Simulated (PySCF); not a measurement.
A GIAO shielding run with PySCF 2.14 (density fitting, non-relativistic, gas phase) on SMILES C1(CCS)=C(CC=O)C[SiH2]1, C7H12OSSi:

```
$ OMP_NUM_THREADS=1 python probes_run.py task.json out

{"job": {"kind": "nmr", "xc": "PBE0", "basis": "pcSseg-1"}, "charge": 0, "multiplicity": 1}
O      0.323828     1.714527     1.979472
C     -0.669549     2.073760     1.413319
C     -1.367815     1.324655     0.308313
C     -0.902675    -0.089200     0.211305
C     -0.157745    -0.724537    -0.707574
C      0.459156    -0.213857    -1.966032
C      1.962174    -0.001893    -1.798261
S      2.362837     1.461955    -0.781202
Si    -0.152026    -2.370120     0.232531
C     -1.187938    -1.125490     1.272861
H     -1.157382     3.034505     1.670286
H     -2.445459     1.368612     0.493986
H     -1.166683     1.873150    -0.617921
H     -0.001400     0.727289    -2.279435
H      0.310914    -0.948589    -2.762912
H      2.428335    -0.875245    -1.341219
H      2.434679     0.197614    -2.759680
H      1.736459     1.063885     0.323669
H     -0.886628    -3.477502    -0.375113
H      1.109405    -2.815231     0.817952
H     -2.250980    -1.331356     1.395860
H     -0.791918    -0.847545     2.248350
```

Hardware: 1 thread of an Arm Neoverse N1, shared host. The job also computes population analyses, field gradients, ring-centre shieldings.

Q: How large is the calculation?

A: 92 electrons, 244 basis functions and 1308 auxiliary functions.

Q: How long does it take, and how much memory does it need?

A: 120 s of wall time, with 15 SCF cycles and 5 response iterations; peak memory 1.1 GiB. Times on a shared host scatter by some tens of per cent.
